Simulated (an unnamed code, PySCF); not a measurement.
Pulling on the B1–H2 bond in BH6N (SMILES B.N) (multiplicity 1 held, fragments rigid). Energies count from the point at 1.208 Å.
Geometry at that point (charge 0, multiplicity 1):
```csv
atom,x (Å),y (Å),z (Å)
B,0.2411,0.7165,0.5414
H,1.0605,0.2665,1.3068
H,0.6902,1.5428,-0.2170
H,-0.7851,1.0601,1.0786
N,-0.1889,-0.5612,-0.4241
H,-0.5824,-1.3176,0.1283
H,0.6167,-0.9253,-0.9248
H,-0.8834,-0.2803,-1.1103
```

Restricted levels (R-, RO-) in cc, def2 and unpolarised 6-31G sets keep to the state of the molecule at rest. Active spaces are followed from a long bond inwards. Levels need not reach the same state.

Frozen-core correlation. Rows in 6-31G* carry no dispersion term and start afresh at each structure (6-31G* with six Cartesian d functions).

Run with the unnamed code with Gaussian orbitals; PySCF for 6-31G* rows.

Energies in eV.

```json
[
 {"R (Å)": "0.967", "R-HF/6-31G*": "1.05", "R-HF/cc-pVTZ": "1.00", "R-r2SCAN/cc-pVTZ": "0.97", "FIC-MRCISD+Q on CASSCF(2,2)/cc-pVTZ": "0.99"},
 {"R (Å)": "1.087", "R-HF/6-31G*": "0.21", "R-HF/cc-pVTZ": "0.20", "R-r2SCAN/cc-pVTZ": "0.19", "FIC-MRCISD+Q on CASSCF(2,2)/cc-pVTZ": "0.20"},
 {"R (Å)": "1.208", "R-HF/6-31G*": "0.00", "R-HF/cc-pVTZ": "0.00", "R-r2SCAN/cc-pVTZ": "0.00", "FIC-MRCISD+Q on CASSCF(2,2)/cc-pVTZ": "0.00"},
 {"R (Å)": "1.329", "R-HF/6-31G*": "0.13", "R-HF/cc-pVTZ": "0.13", "R-r2SCAN/cc-pVTZ": "0.12", "FIC-MRCISD+Q on CASSCF(2,2)/cc-pVTZ": "0.12"},
 {"R (Å)": "1.450", "R-HF/6-31G*": "0.45", "R-HF/cc-pVTZ": "0.43", "R-r2SCAN/cc-pVTZ": "0.42", "FIC-MRCISD+Q on CASSCF(2,2)/cc-pVTZ": "0.41"},
 {"R (Å)": "1.631", "R-HF/6-31G*": "1.08", "R-HF/cc-pVTZ": "1.03", "R-r2SCAN/cc-pVTZ": "0.99", "FIC-MRCISD+Q on CASSCF(2,2)/cc-pVTZ": "0.99"},
 {"R (Å)": "1.812", "R-HF/6-31G*": "1.76", "R-HF/cc-pVTZ": "1.68", "R-r2SCAN/cc-pVTZ": "1.60", "FIC-MRCISD+Q on CASSCF(2,2)/cc-pVTZ": "1.60"},
 {"R (Å)": "2.114", "R-HF/6-31G*": "2.85", "R-HF/cc-pVTZ": "2.71", "R-r2SCAN/cc-pVTZ": "2.55", "FIC-MRCISD+Q on CASSCF(2,2)/cc-pVTZ": "2.52"},
 {"R (Å)": "2.416", "R-HF/6-31G*": "3.83", "R-HF/cc-pVTZ": "3.59", "R-r2SCAN/cc-pVTZ": "3.35", "FIC-MRCISD+Q on CASSCF(2,2)/cc-pVTZ": "3.27"},
 {"R (Å)": "2.779", "R-HF/6-31G*": "4.83", "R-HF/cc-pVTZ": "4.47", "R-r2SCAN/cc-pVTZ": "4.10", "FIC-MRCISD+Q on CASSCF(2,2)/cc-pVTZ": "3.91"},
 {"R (Å)": "3.262", "R-HF/6-31G*": "5.92", "R-HF/cc-pVTZ": "5.38", "R-r2SCAN/cc-pVTZ": "4.81", "FIC-MRCISD+Q on CASSCF(2,2)/cc-pVTZ": "4.39"},
 {"R (Å)": "3.866", "R-HF/6-31G*": "6.99", "R-HF/cc-pVTZ": "6.23", "R-r2SCAN/cc-pVTZ": "5.36", "FIC-MRCISD+Q on CASSCF(2,2)/cc-pVTZ": "4.61"}
]
```

Doubts at one or more of the structures used: a restricted determinant that unrestricted orbitals would lower (R-HF/6-31G*, R-HF/cc-pVTZ, R-r2SCAN/cc-pVTZ).
